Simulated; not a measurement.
Reactions of `CCB(C)[SiH3]`.

Calculated with an electronic-structure code (gas phase, PBE0-D4/def2-TZVP geometries, no zero-point term in ΔE). CBS: MP2 limit from def2 TZ/QZ plus the TZ coupled-cluster correction, frozen cores. This one scheme is used for every species. DFT in def2-TZVPP. def2 core potentials past Kr. For Ga, In, Se, Sn outer-core shells are correlated without core-valence functions, which leaves a few kJ/mol of doubt a bond. Scalar relativity is left out up to krypton. Each species was taken in one conformer, which may not be the lowest. Close contacts that the SMILES don't draw, and that count in the energies: Cl···B 2.32 Å in `CB([SiH3])CCl`.

```
                                                                  reaction  CCSD(T)/CBS(def2) (kJ/mol)
                 `CCB(C)[SiH3]` + `C=CC(=O)O` → `C=CC(=O)OCC` + `CB[SiH3]`                          69
`CCB(C)[SiH3]` + `[OH][In]([OH])[Cl]` → `[OH][In]([Cl])[O][SiH3]` + `CBCC`                        -120
              `CCB(C)[SiH3]` + `[AlH2][SeH]` → `[AlH2][Se][SiH3]` + `CBCC`                           ?
                   `CCB(C)[SiH3]` + `[SnH4]` → `C[B]([SiH3])[SnH3]` + `CC`                          -6
     `CCB(C)[SiH3]` + `N=[C](O)[GaH2]` → `O/[C]([GaH2])=N/[SiH3]` + `CBCC`                         -83
                               `CCB(C)[SiH3]` + H₂S → `CB([SiH3])S` + `CC`                        -104
                              `CCB(C)[SiH3]` + HCl → `CB([SiH3])CCl` + CH₄                           ?
             `CCB(C)[SiH3]` + `CBS[SiH2]C` → `CBB(C)[SiH3]` + `CCS[SiH2]C`                         146
                                   `CCB(C)[SiH3]` + BH₃ → `BB(C)CC` + SiH₄                           ?
                   `CCB(C)[SiH3]` + `CCC(=O)O` → `CCOC(=O)CC` + `CB[SiH3]`                          72
```

Fill in the missing values. (An estimate is asked.)

The calculation gave: `CCB(C)[SiH3]` + `[AlH2][SeH]` → `[AlH2][Se][SiH3]` + `CBCC`: -85.8 kJ/mol; `CCB(C)[SiH3]` + HCl → `CB([SiH3])CCl` + CH₄: +3.6 kJ/mol; `CCB(C)[SiH3]` + BH₃ → `BB(C)CC` + SiH₄: -13.7 kJ/mol.

Largest T1 diagnostic: 0.016, for `[OH][In]([OH])[Cl]`.

Wall-clock times of runs on species here (2 to 17 atoms): PBE0-D4/def2-TZVPP single point (27 runs), 0.2 to 8.5 s each on 2 to 4 threads, plus one NVIDIA H100 GPU for 3 of the runs; PBE0-D4/def2-TZVP relaxation (27 runs), 0.6 s to 3.7 min each on 2 to 4 threads, plus one NVIDIA H100 GPU for 3 of the runs; PBE0-D4/def2-TZVP vibrational analysis (17 runs), 1.5 s to 4.5 min each on 2 to 4 threads; CCSD(T)/def2-TZVPP single point (27 runs), 0.25 s to 17 min each on 2 to 4 threads, plus one NVIDIA H100 GPU for 4 of the runs. They ran on various AMD EPYC, Arm Neoverse and Intel Xeon processors (where recorded). Some hosts and some GPUs were shared with other jobs. The program was a development build.
